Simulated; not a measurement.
Input (BLYP/def2-TZVPD):

Input:
```yaml
crystal:
  periodic: [false, false, false]
  atoms:
    - {symbol: Cs, position_ang: [-0.00000000, -0.00000000, -0.35080573]}
    - {symbol: F, position_ang: [0.00000000, 0.00000000, 2.14381277]}
basis:
  gaussian:
    orbitals: def2-TZVPD
hamiltonian:
  xc: {name: BLYP}
total_charge: -1
magnetization: {spin_polarized: true, initial_magnetization: 1}
output: {forces: true}
```

End of the output:

```
WARN dft: RAYON_NUM_THREADS=1 ignored (pool sized by the plan → 1); use --threads N
Functional definition: BLYP
integrals: 0.02 GiB planned
506 factors; their error is unknown
mean field: 0.19 GiB planned
mean field evaluation 1: about -2927.4452 eV, gradient 1.1e2 eV
mean field evaluation 2: about -2359.8917 eV, gradient 4.4e2 eV
mean field evaluation 4: about -2804.6392 eV, gradient 3.5e2 eV
mean field evaluation 8: about -3213.8414 eV, gradient 5.1e1 eV
mean field evaluation 16: about -3267.3116 eV, gradient 1.2e-3 eV
mean field evaluation 32: about -3266.8459 eV, gradient 1.2e-5 eV
mean field evaluation 64: about -3266.3208 eV, gradient 2.8e-1 eV
mean field evaluation 96: about -3266.8620 eV, gradient 1.8e-1 eV
mean field -3267.31156565 eV, -120.0714853744 hartree, gradient 1.3e-5 eV, S^2 0.750033; 12 other end points of the search recorded, 0 dependent functions left out
the calculation of the forces begins
reference -3267.31178629 eV, -120.0714934827 hartree; 10, 9 occupied and 62, 63 virtual orbitals, 506 factors
Total energy: -3267.31178629 eV, -120.0714934827 hartree
Atom 0 at    -0.000000    -0.000000    -0.350806 Å, force    -0.000000     0.000000    -0.196591 eV/Å
Atom 1 at     0.000000     0.000000     2.143813 Å, force     0.000000    -0.000000     0.196591 eV/Å
Dipole moment:     0.000000     0.000000     0.302841 e Å
```
